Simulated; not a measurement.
Excited configurations of Cf II: one electron is placed in a higher orbital outside [Rn] 5f10. The ground configuration is [Rn] 5f10 7s1. Calculated with a radial shooting solver on a logarithmic mesh with Libxc functionals: scalar-relativistic Kohn-Sham, r2SCAN, spin-unpolarised, spherical densities, finite nucleus; meta-GGA in the generalised Kohn-Sham scheme; Fermi nuclear charge, rms radius 5.84 fm (estimated from 0.836 A^(1/3) + 0.57 fm). Excitation = E - E(ground); binding = E(ion) - E, where the ion is the core of charge +2; n* = 2/sqrt(2 binding) in atomic units, and the quantum defect is n - n*.

| outer orbital | excitation (eV) | binding (eV) | n* | quantum defect | eigenvalue (eV) | <r> (bohr) |
|---|---|---|---|---|---|---|
| 6d | 2.848 | 8.940 | 2.467 | 3.533 | -5.583 | 3.163 |
| 6f | 8.467 | 3.320 | 4.048 | 1.952 | -2.339 | 9.100 |
| 7p | 4.095 | 7.692 | 2.660 | 4.340 | -5.857 | 5.003 |
| 7f | 9.583 | 2.205 | 4.968 | 2.032 | -1.669 | 15.68 |

Estimate the row for 7d.

Answer. excitation (eV) 7.407; binding (eV) 4.380; n* 3.525; quantum defect 3.475; eigenvalue (eV) -3.250; <r> (bohr) 8.014. The Delta-SCF ionisation energy is 11.788 eV (NIST Atomic Spectra Database: 12.0 eV, semi-empirical). Self-interaction in the functional shifts the binding energies and quantum defects, so they are the method's values and not measured ones. Spin polarisation and multiplet splitting are left out, so open shells lie too high by an amount that depends on their filling. Spin-orbit splitting is averaged out at the scalar-relativistic level.

Beside tabulated values, note that spin-unpolarised runs miss the spin-polarisation part of the exchange energy of open shells, and scalar-relativistic runs lack spin-orbit coupling.

Cost: 7 timed runs behind this needed 0.12 to 0.16 s of wall time each (median 0.14 s), on one thread (processor not recorded).
